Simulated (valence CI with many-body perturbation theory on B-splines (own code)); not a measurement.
**Which ion has this spectrum?**

A relativistic CI+MBPT calculation for an atom or ion with 7 electrons gives these levels (× 10³ cm⁻¹):

```csv
J,Parity,E,g
3/2,odd,0.00,1.25
3/2,odd,104672,1.39
5/2,odd,104742,1.10
1/2,odd,105726,0.51
5/2,even,109397,1.37
1/2,even,111114,1.86
3/2,even,111151,1.12
1/2,even,159388,1.94
1/2,odd,160842,0.60
3/2,odd,191745,1.29
3/2,even,192940,0.76
5/2,even,198887,1.16
3/2,odd,211202,1.24
3/2,even,214891,1.55
```

The energies are calculated, and their last digits are not significant.

Question: Which is it?
A. Og111+
B. Mc108+
C. Lv109+
D. Fl107+

Answer: B. Mc108+, ground level (2s^2 2p1/2^2 2p3/2) J=3/2.

Time and hardware: the calculation behind this took 2.7 min of wall time on one thread of Arm Neoverse V1. The host was shared, so the time is rough.
